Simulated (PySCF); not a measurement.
From orbital energies to the Hartree-Fock energy

System: HS, charge -1, singlet, at a GFN2-xTB geometry (a state made from the parent by changing its charge). Level: HF/6-31G** run with PySCF. Sums are taken with unrounded values, so a last digit can differ.

Occupied orbital energies (Eh, each doubly occupied): -91.61930, -8.63071, -6.31422, -6.31079, -6.31079, -0.61956, -0.22918, -0.06988, -0.06988. One-electron energy -568.50942 Eh, nuclear repulsion 6.33310 Eh.

Question: Work out the total energy, and say why twice the sum of orbital energies isn't the electronic energy.

Answer: Twice the sum of the occupied levels is -240.34864 Eh. It holds the one-electron energy once and the electron-electron energy twice, since each pair is counted from both sides: 2Σε = E1 + 2 E2. So E2 = (-240.34864 - (-568.50942))/2 = 164.08039 Eh, and E = E1 + E2 + E_nuc = -398.09594 Eh. PySCF's converged energy is -398.09594 Eh.
